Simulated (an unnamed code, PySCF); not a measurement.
Reaction R1 → P1, each structure at its B3LYP-D3(BJ)/def2-TZVP stationary point, reached from a drawn start; harmonic modes at that level show minima.
R1, H9NOSn2 (SMILES N.[SnH3][O][SnH3]) (charge 0, multiplicity 1):
```tsv
atom	x (Å)	y (Å)	z (Å)
O	0.5098	0.2576	0.0161
Sn	-1.3080	-0.0847	0.7617
H	-1.4557	-1.7025	1.2844
H	-2.5170	0.4956	-0.2937
H	-1.2825	0.9370	2.1675
Sn	1.8873	1.4560	0.7584
H	1.2625	3.0521	0.7981
H	3.1989	1.3104	-0.3297
H	2.2974	0.9124	2.3319
N	-0.8026	-1.5884	-1.6723
H	0.0920	-1.1105	-1.6085
H	-0.6412	-2.5882	-1.6611
H	-1.2409	-1.3467	-2.5527
```
P1, H9NOSn2 (SMILES [NH2][SnH3].[OH][SnH3]) (charge 0, multiplicity 1):
```xyz
13

Sn    -1.3397    -1.3474    -0.0881
H     -2.4842    -2.5091    -0.6351
H     -1.3402    -0.0261    -1.1978
H     -1.7733    -0.7898     1.4695
N      0.4269    -2.3623     0.0464
H      1.1962    -1.7033     0.0849
H      0.5799    -2.9926    -0.7316
Sn     0.7403     2.3297    -0.1794
H     -0.8536     2.8915     0.0710
H      1.0841     1.9505    -1.8005
H      1.8966     3.3740     0.5309
O      0.9224     0.5631     0.7347
H      0.9444     0.6218     1.6953
```

P less R. No zero-point or thermal terms; no spin–orbit coupling. One arrangement of each flexible species, with no search for the lowest. No counterpoise correction.

Cores are frozen in the correlated methods. In cc and def2 sets filled d and f shells under p-block atoms count as core.

The values were computed with the unnamed code with Gaussian orbitals; PySCF for the D3/D4 terms. No computed number here is a measurement. Elements past Kr take the def2 small-core potentials, without spin–orbit coupling.

PBE/def2-TZVPPD gives 0.367 eV for the reaction energy.

Problem. Predict the shift from PBE, with its sign, for: PBE-D3(BJ)/def2-TZVPPD, r2SCAN/def2-TZVPPD, B3LYP/def2-TZVPPD, wB97M-V/def2-TZVPPD, B2PLYP/def2-TZVPPD, MP2/def2-QZVPPD, CCSD(T)/def2-TZVPPD.

Solution. PBE-D3(BJ)/def2-TZVPPD -0.005; r2SCAN/def2-TZVPPD 0.040; B3LYP/def2-TZVPPD 0.013; wB97M-V/def2-TZVPPD -0.001; B2PLYP/def2-TZVPPD 0.052; MP2/def2-QZVPPD 0.092; CCSD(T)/def2-TZVPPD 0.043 eV. 5 of 7 lie above PBE; the widest gap is to MP2/def2-QZVPPD.
